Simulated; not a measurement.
The gradient vanishes at this geometry of YH2 (point group D∞h).

```xyz
3

Y      0.0000     0.0000     0.0000
H      0.0000     0.0000     2.0540
H      0.0000     0.0000    -2.0540
```
Charge 0, spin multiplicity 2.

**Question.** Minimum or saddle, according to PBE/def2-TZVP with def2 ECPs, unrestricted?

**Answer.** Saddle of order 2, 666i, 666i cm⁻¹. Vibrational wavenumbers (cm⁻¹): 666i, 666i, 1230, 1420. The lowest imaginary mode moves mainly H2, H3. Stepping along it and relaxing lowers the energy by 15.7 kcal/mol: the bonds are kept, in a shape that is bent, 113° (that point against this one: H–Y 1.96 against 2.05 Å; sorted bond angles differing by up to 67°), and the point group is then C2v (minimum). At the final point <S²> = 0.75. Spin–orbit coupling is left out, which matters for heavy atoms. The multiplicity was held at 2; other spin states were not compared, and one may lie lower.
